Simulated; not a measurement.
input.yaml

```yaml
crystal:
  periodic: [false, false, false]
  atoms:
    - { symbol: B, position_ang: [0.02144, -0.461879, -0.369618] }
    - { symbol: F, position_ang: [0.002655, 0.217762, 2.052323] }
    - { symbol: H, position_ang: [1.079862, 0.058714, -0.565729] }
    - { symbol: H, position_ang: [-1.06571, -0.002687, -0.562214] }
    - { symbol: Br, position_ang: [0.077722, -2.408124, 0.112657] }
    - { symbol: H, position_ang: [0.028731, -0.686987, 2.254881] }
basis:
  gaussian: { orbitals: def2-SVP }
hamiltonian:
  xc: b3lyp
relax:
  f_tol: 0.03
  max_steps: 50
output:
  orbitals: {}
```

Launched with:

```bash
$ dft run input.yaml --threads 2 --pin off --max-ram 3072MiB --backend cpu --events-out ev --progress --plain --runs-dir out
```

Hardware: 2 threads of Arm Neoverse V2 (shared host).

Q: Roughly how long does this run take, and how much memory?

A: 9.8 s, with a peak of 0.14 GiB, for 8 ionic steps.
